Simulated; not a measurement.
Values are calculated unless marked as measured or tabulated.
Species: B III. Configuration: [He] 2s1 (the NIST ground configuration).

Code: a radial shooting solver on a logarithmic mesh with Libxc functionals. Model: scalar-relativistic Kohn-Sham, PBE, spin-polarised, spherical densities, point nucleus; open shells are filled with parallel spins first.

Energy parts (hartree):
total: -23.39663
kinetic: 23.35768
electron-nucleus: -51.10792
Hartree: 7.58980
exchange-correlation: -3.23620

Orbitals (lengths in bohr, moments of r in powers of bohr):
| orbital | occ. | eigenvalue (hartree) | <r^4> | <r> |
|---|---|---|---|---|
| 1s up | 1 | -7.76676 | 0.05679 | 0.3282 |
| 1s down | 1 | -7.73727 | 0.05627 | 0.3280 |
| 2s up | 1 | -1.20045 | 16.24 | 1.623 |
| 2p up | 0 | -0.97553 | 17.48 | 1.576 |

The highest occupied level is 2s up at -32.666 eV. The density falls to 0.001 e/bohr^3 at r = 2.85 bohr.

The calculation behind this needed 0.1 s of wall time on one thread (processor not recorded).
